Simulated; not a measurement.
Question: Ionisation ladder of berkelium, from Bk I to Bk XXII. Each ion is in the ground configuration listed by NIST, and IE = E(next ion) - E(this ion). Calculated with a radial shooting solver on a logarithmic mesh with Libxc functionals: scalar-relativistic Kohn-Sham, LDA (Slater exchange, VWN5 correlation), spin-polarised, spherical densities, finite nucleus; open shells are filled with parallel spins first (spin-orbit coupling, left out, can overturn this in heavy ions); Fermi nuclear charge, rms radius 5.82 fm (estimated from 0.836 A^(1/3) + 0.57 fm).

species        configuration  IE, Delta-SCF (eV)  -e(HOMO) (eV)     HOMO
Bk I            [Rn] 5f9 7s2               6.412          2.269  5f down
Bk II           [Rn] 5f9 7s1              12.722          8.742  5f down
Bk III              [Rn] 5f9              23.126         16.354  5f down
Bk IV               [Rn] 5f8              37.657         30.096  5f down
Bk V                [Rn] 5f7              57.912         49.472    5f up
Bk VI               [Rn] 5f6              75.419         66.441    5f up
Bk VII              [Rn] 5f5              93.927         84.468    5f up
Bk VIII             [Rn] 5f4              126.20         103.45    5f up
Bk IX           [Hg] 5f6 6p3                   ?         114.91    5f up
Bk X            [Hg] 5f6 6p2              142.00         131.75    5f up
Bk XI           [Hg] 5f5 6p2              162.99         152.35    5f up
Bk XII          [Hg] 5f4 6p2              184.73         173.73    5f up
Bk XIII         [Hg] 5f3 6p2              207.19         193.96    6p up
Bk XIV          [Hg] 5f2 6p2                   ?         212.87    6p up
Bk XV           [Hg] 5f2 6p1                   ?         229.63    6p up
Bk XVI              [Hg] 5f2              269.67         257.56    5f up
Bk XVII             [Hg] 5f1              294.33         281.93    5f up
Bk XVIII                [Hg]                   ?         336.11       6s
Bk XIX    [Xe] 4f14 5d10 6s1              366.89         357.30    6s up
Bk XX         [Xe] 4f14 5d10              504.16         489.66       5d
Bk XXI         [Xe] 4f14 5d9              534.09         519.44  5d down
Bk XXII        [Xe] 4f14 5d8              564.35         549.56  5d down

Estimate the withheld Delta-SCF values.

Answer: Bk IX: 132.63 eV (NIST 130); Bk XIV: 221.09 eV (NIST 240); Bk XV: 237.84 eV (NIST 259); Bk XVIII: 345.62 eV (NIST 339).

Cost: 23 timed runs behind this needed 0.28 to 4.6 s of wall time each (median 0.35 s), on one thread (processor not recorded).
